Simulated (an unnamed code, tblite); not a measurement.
Cost and result up the ladder for In8P7Cl3 (18 atoms). Total charge 0; singlet. Geometry: r2SCAN-D4/def2-SVP.

Cartesian coordinates in Å:
```
P -4.145 2.476 0.222
P 0.515 1.737 -0.696
P -2.539 -1.739 -1.478
P 0.985 -3.264 0.407
P -0.943 -0.856 2.933
P 4.447 -0.606 -1.416
P 2.757 0.394 2.933
In -3.687 0.462 -1.036
In -0.659 -0.052 -2.067
In 2.383 -1.892 -1.119
In -1.723 2.687 0.013
In 0.468 1.057 1.805
In -1.251 -1.893 0.669
In 1.422 -1.778 2.440
In 3.869 0.117 0.779
Cl -2.251 1.329 -3.414
Cl 1.005 -1.486 -3.336
Cl -0.652 3.307 2.361
```

The unnamed code on 2 threads of AMD EPYC 7R13 on a shared host and a share (18 GiB) of an NVIDIA H100 80GB HBM3; xTB runs through tblite. Times are rough, summed over both states, and most runs start from the orbitals of an earlier one. PBE0-D4/def2-TZVP serves as the yardstick here, not as an exact answer. The other state is a doublet.

In the def2 sets In takes a core potential; there is no spin–orbit coupling. The xTB rows come from tblite. B3LYP takes the VWN-RPA correlation. Single mean-field runs in def2-TZVP are fitted with def2-universal-jkfit. HOMO above LUMO, or a gap near zero within one spin, warns that the state may not be the lowest or that an electron is smeared out.

Raw xTB energies of ions are shifted by several eV.

```tsv
level	functions	wall time	vertical IE (eV)	difference from PBE0-D4/def2-TZVP (eV)	remarks
GFN1-xTB	162	–	10.21	3.09	–
GFN2-xTB	162	–	11.11	3.99	–
PBE-D4/def2-TZVP	770	50 s	6.91	-0.21	gap within one spin near zero (+1 doublet)
PBE0-D4/def2-TZVP (with forces)	770	61 s	7.12	0.00	–
B3LYP-D4/def2-TZVP	770	66 s	7.13	0.01	–
```
